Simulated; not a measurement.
C3BF9O3, SMILES `FC(F)(F)OB(OC(F)(F)F)OC(F)(F)F`, relaxed with RKS PBE-D4/def2-SVP from a rough embedded geometry. The force threshold is 0.03 eV/Å; the program also tests the step.

Charge 0, multiplicity 1.

Start:

```xyz
16

F     1.485   -1.700   -1.236
C     0.178   -1.997   -1.031
F    -0.246   -2.891   -2.007
F    -0.001   -2.569    0.227
O    -0.618   -0.816   -1.098
B    -0.196    0.165   -0.115
O    -0.580   -0.003    1.328
C    -1.896    0.502    1.548
F    -2.827   -0.247    0.800
F    -1.953    1.819    1.284
F    -2.164    0.271    2.889
O     0.323    1.464   -0.540
C     1.789    1.476   -0.547
F     2.184    2.768   -0.676
F     2.260    1.033    0.731
F     2.261    0.726   -1.556
```

| step | energy (eV) | largest force (eV/Å) | largest move (Å) |
| --- | --- | --- | --- |
| 1 | -34323.9329 | 2.939 | 0.000 |
| 2 | -34324.9595 | 1.845 | 0.117 |
| 3 | -34325.3627 | 0.709 | 0.163 |
| 4 | -34325.4778 | 0.495 | 0.200 |
| 5 | -34325.5860 | 0.326 | 0.200 |
| 6 | -34325.6937 | 0.397 | 0.200 |
| 7 | -34325.8055 | 0.332 | 0.200 |
| 8 | -34325.9010 | 0.269 | 0.200 |
| 9 | -34325.9781 | 0.190 | 0.200 |
| 10 | -34326.0236 | 0.180 | 0.200 |
| 11 | -34326.0574 | 0.122 | 0.200 |
| 12 | -34326.0641 | 0.664 | 0.195 |
| 13 | -34326.1289 | 0.096 | 0.200 |
| 14 | -34326.1616 | 0.068 | 0.200 |
| 15 (rejected) | -34326.1540 | 0.678 | 0.197 |
| 16 | -34326.1747 | 0.059 | 0.098 |
| 17 | -34326.1833 | 0.198 | 0.098 |
| 18 | -34326.1946 | 0.155 | 0.150 |
| 19 (rejected) | -34326.1738 | 0.738 | 0.093 |
| 20 | -34326.1974 | 0.032 | 0.045 |
| 21 | -34326.1978 | 0.136 | 0.086 |
| 22 | -34326.1981 | 0.151 | 0.029 |
| 23 | -34326.1998 | 0.003 | 0.019 |

End:

```xyz
16

F     1.385   -2.953   -1.303
C     0.436   -2.309   -0.621
F    -0.744   -2.499   -1.234
F     0.364   -2.826    0.616
O     0.768   -0.978   -0.587
B     0.015   -0.004    0.025
O    -1.141   -0.343    0.688
C    -1.977    0.556    1.302
F    -2.460    1.449    0.422
F    -1.343    1.221    2.282
F    -2.996   -0.123    1.830
O     0.419    1.310   -0.025
C     1.538    1.753   -0.685
F     1.609    3.077   -0.532
F     2.652    1.197   -0.181
F     1.472    1.471   -1.996
```

Hardware: 11 threads of an AMD EPYC 7R13 on a shared host and a whole NVIDIA H100 80 GB. Wall time 15 s, peak host memory 0.91 GiB.
